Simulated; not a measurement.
```xyz
9

F    -1.644    0.132   -1.166
C    -0.792    0.822   -0.363
O     0.508    0.326   -0.499
C     0.856   -0.704    0.304
F     0.820   -0.359    1.597
F     0.058   -1.760    0.162
F     2.090   -1.053   -0.002
H    -0.754    1.857   -0.701
H    -1.142    0.739    0.669
```

The species carries charge 0 and has multiplicity 1.

Problem. List the PBE/def2-TZVPP orbital energies in eV. (Estimate.)

Solution. Computed: Occupied: -661.39, -661.32, -661.29, -660.46, -512.28, -276.93, -273.02, -33.90, -31.34, -31.16, -30.96, -27.92, -19.27, -17.03, -15.45, -15.38, -15.29, -13.39, -13.15, -11.88, -11.59, -11.55, -10.72, -10.65, -10.10, -9.95, -9.53, -8.70, -8.50. Lowest empty: 0.70, 1.29, 1.73, 1.82, 2.89, 3.14, 3.31, 4.49.
